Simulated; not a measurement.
The input (input.yaml):

```yaml
crystal:
  periodic: [false, false, false]
  atoms:
    - { symbol: Sn, position_ang: [0.0, 0.0, 0.0] }
    - { symbol: O, position_ang: [0.0, 0.0, 2.31] }
    - { symbol: H, position_ang: [-0.9095, -0.2814, 2.6471] }
    - { symbol: Cl, position_ang: [2.2726, 0.0, -0.8025] }
    - { symbol: Cl, position_ang: [-1.1351, 1.9666, -0.8025] }
    - { symbol: H, position_ang: [-0.8195, -1.4198, -0.5794] }
    - { symbol: "N", position_ang: [1.2587, 1.8982, 0.7568] }
    - { symbol: H, position_ang: [2.1152, 1.7577, 1.3652] }
    - { symbol: H, position_ang: [0.958, 2.877, 0.4826] }
    - { symbol: H, position_ang: [0.7589, 1.1445, 1.918] }
basis:
  gaussian: { orbitals: def2-SVP }
hamiltonian:
  xc: revpbe
  dispersion: d4
relax:
  f_tol: 0.15
  max_steps: 25
  restrain:
    - { distance: [0, 6], at: 2.1, k: 30.0 }
    - { distance: [9, 1], at: 1.01, k: 30.0 }
    - { distance: [0, 1], at: 3.16, k: 30.0 }
    - { distance: [9, 6], at: 2.26, k: 30.0 }
output:
  orbitals: {}
```

Run as:

```bash
$ dft run input.yaml --threads 4 --pin off --max-ram 5120MiB --backend cpu --events-out ev --progress --plain --runs-dir out
```

Hardware: 4 threads of Intel(R) Xeon(R) Platinum 8259CL CPU @ 2.50GHz (Skylake/Cascade Lake), with other jobs on the host.

Problem. Roughly how long does this run take, and how much memory?

Solution. 36 s, with a peak of 0.2 GiB, for 15 ionic steps.
